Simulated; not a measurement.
Results of a calculation; reference values are marked as such.
Ga20+, 11 electrons, occupied as [He] 2s2 2p4 3s1 4f2 (not the ground configuration). Code: a radial shooting solver on a logarithmic mesh with Libxc functionals. Model: scalar-relativistic Kohn-Sham, r2SCAN, spin-unpolarised, spherical densities, finite nucleus; meta-GGA in the generalised Kohn-Sham scheme; Fermi nuclear charge, rms radius 3.9973 fm.

Radial electron density D(r) = 4 pi r^2 rho(r):

| r (bohr) | D(r) (e/bohr) |
|---|---|
| 0.002048 | 1.116 |
| 0.002603 | 1.720 |
| 0.003283 | 2.591 |
| 0.00414 | 3.861 |
| 0.005263 | 5.748 |
| 0.006637 | 8.293 |
| 0.00837 | 11.70 |
| 0.01064 | 16.22 |
| 0.01342 | 21.46 |
| 0.01692 | 27.14 |
| 0.02151 | 32.64 |
| 0.02713 | 36.36 |
| 0.03421 | 37.27 |
| 0.04349 | 34.67 |
| 0.05485 | 29.76 |
| 0.06917 | 25.25 |
| 0.08794 | 24.29 |
| 0.1109 | 27.67 |
| 0.1399 | 31.70 |
| 0.1778 | 30.64 |
| 0.2242 | 22.66 |
| 0.2828 | 12.49 |
| 0.3595 | 6.179 |
| 0.4533 | 4.872 |
| 0.5717 | 4.795 |
| 0.7268 | 3.979 |
| 0.9166 | 2.596 |
| 1.156 | 1.144 |
| 1.469 | 0.2578 |
| 1.853 | 0.02633 |
| 2.337 | 0.0009388 |

D(r) has 3 maxima, at r = 0.0324, 0.153, 0.511 bohr, and minima at 0.0818, 0.472 bohr, inside which lie 2.21, 8.53 electrons.

Time and hardware: the calculation behind this took 0.06 s (wall time) on one thread (processor not recorded).
